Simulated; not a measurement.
Reactions of ClFHIn, SMILES `[F][InH][Cl]`.

Calculated with an electronic-structure code (gas phase, PBE0-D4/def2-TZVP geometries, no zero-point term in ΔE). CCSD(T)/CBS adds triple-zeta CCSD(T) − MP2 to the extrapolated MP2 energy (def2 sets, frozen cores). This one scheme is used for every species, atoms too. DFT in def2-TZVPP. B3LYP here is the variant with VWN-RPA as its local correlation; programs differ in this. Open shells (•) are unrestricted, without spin–orbit coupling. Spin–orbit coupling would lower the free atoms: a little for Cl, F; strongly for In. Elements past krypton have def2 core potentials. Bonds to In, Se are less sure, by a few kJ/mol each and by 10 to 20 or more in all where they break to atoms, as the def2 sets lack core-valence functions. Scalar relativity is left out up to krypton. One conformer a species, not always the lowest.

```tsv
reaction	ωB97X-V (kJ/mol)	B3LYP-D4 (kJ/mol)	CCSD(T)/CBS(def2) (kJ/mol)
`[F][InH][Cl]` + `OC=S` → `O[C](=S)[InH][F]` + HCl	112	102	105
`[F][InH][Cl]` + H₂ → `[F][InH2]` + HCl	93	94	98
`[F][InH][Cl]` + `C=CC(F)S` → `C=[CH][In]([F])[Cl]` + `FCS`	-3	-6	-11
`[F][InH][Cl]` + `CC(C)N` → `CC(C)[NH][InH][Cl]` + H–F	51	48	33
`[F][InH][Cl]` + `C[SeH]` → `C[Se][InH][Cl]` + H–F	-41	-50	-59
`[F][InH][Cl]` → Cl• + F• + H• + In•	1022	978	1022
`[F][InH][Cl]` → Cl• + `[F][InH]`•	397	366	399
`[F][InH][Cl]` + H₂Se → `[F][InH][SeH]` + HCl	6	2	0
`[F][InH][Cl]` + CH₃NH₂ → `C[NH][InH][F]` + HCl	104	103	96
`[F][InH][Cl]` + H₂Se → `[Cl][InH][SeH]` + H–F	-43	-48	-58
```

Largest T1 diagnostic: 0.021, for `[F][InH]`•.

Wall-clock times of runs on species here (2 to 15 atoms): PBE0-D4/def2-TZVPP single point (20 runs), 0.05 to 12 s each on 2 to 4 threads, plus one NVIDIA H100 GPU for one of the runs; PBE0-D4/def2-TZVP vibrational analysis (18 runs), 0.15 s to 2.7 min each on 2 to 4 threads. They ran on various AMD EPYC, Arm Neoverse and Intel Xeon processors (where recorded). Some hosts and some GPUs were shared, and the program was a development build.
